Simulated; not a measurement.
```yaml
crystal:
  periodic: [false, false, false]
  atoms:
    - {symbol: Mg, position_ang: [-0.085592, -0.051362, -0.007208]}
    - {symbol: C, position_ang: [-0.237480, -0.004771, 2.069387]}
    - {symbol: C, position_ang: [0.397233, -0.892362, 2.855404]}
    - {symbol: H, position_ang: [-0.839605, 0.737578, 2.618619]}
    - {symbol: H, position_ang: [1.036202, -1.693832, 2.456696]}
    - {symbol: H, position_ang: [0.324784, -0.883480, 3.953555]}
    - {symbol: C, position_ang: [0.072393, -0.089688, -2.083112]}
    - {symbol: C, position_ang: [-0.265877, 0.965910, -2.844582]}
    - {symbol: H, position_ang: [0.431219, -0.962768, -2.652313]}
    - {symbol: H, position_ang: [-0.640606, 1.910416, -2.423755]}
    - {symbol: H, position_ang: [-0.192672, 0.964359, -3.942680]}
basis:
  gaussian: {orbitals: "6-31G*"}
hamiltonian: {xc: {name: wB97X}}
accuracy: high
output: {forces: true}
```

```sh
$ dft run in.yaml --threads 4 --pin off --events-out ev --progress --plain --max-ram 3916MiB
```

Output, abridged:

```
Functional definition: wB97X
2085 factors; integrals over basis functions are off by at most 3.1e-8 eV
446 factors; integrals over basis functions are off by at most 1.7e-9 eV
mean field evaluation 1: about -9682.1556 eV, gradient 3.8e1 eV
mean field evaluation 2: about -9684.3503 eV, gradient 2.6e1 eV
mean field evaluation 4: about -9686.0340 eV, gradient 1.4e0 eV
mean field evaluation 8: about -9686.1492 eV, gradient 1.5e-2 eV
mean field evaluation 16: about -9686.1492 eV, gradient 2.4e-5 eV
mean field -9686.14923977 eV, -355.9594190540 hartree, gradient 6.4e-8 eV, S^2 0.000000; 0 other end points of the search recorded, 0 dependent functions left out
reference -9686.14923541 eV, -355.9594188934 hartree; 21, 21 occupied and 70, 70 virtual orbitals, 2085 factors
Total energy: -9686.14923541 eV, -355.9594188934 hartree
Atom 0 at    -0.085592    -0.051362    -0.007208 Å, force     0.001776    -0.000052     0.003551 eV/Å
Atom 1 at    -0.237480    -0.004771     2.069387 Å, force    -0.011134     0.007223     0.129047 eV/Å
Atom 2 at     0.397233    -0.892362     2.855404 Å, force    -0.008399     0.006745     0.035707 eV/Å
Atom 3 at    -0.839605     0.737578     2.618619 Å, force     0.135719    -0.175520    -0.069419 eV/Å
Atom 4 at     1.036202    -1.693832     2.456696 Å, force    -0.141647     0.180505     0.086530 eV/Å
Atom 5 at     0.324784    -0.883480     3.953555 Å, force     0.022560    -0.008238    -0.246166 eV/Å
Atom 6 at     0.072393    -0.089688    -2.083112 Å, force     0.009381    -0.003918    -0.131197 eV/Å
Atom 7 at    -0.265877     0.965910    -2.844582 Å, force     0.008443    -0.006134    -0.035208 eV/Å
Atom 8 at     0.431219    -0.962768    -2.652313 Å, force    -0.081133     0.202069     0.073761 eV/Å
Atom 9 at    -0.640606     1.910416    -2.423755 Å, force     0.083740    -0.210093    -0.091544 eV/Å
Atom 10 at    -0.192672     0.964359    -3.942680 Å, force    -0.019305     0.007412     0.244936 eV/Å
Dipole moment:    -0.009493    -0.006278    -0.001111 e Å
```

It took 15 s on 4 threads of AMD EPYC 7R43 on a shared host, peak host memory 0.6 GiB.

The 6-31G sets use Cartesian d functions.
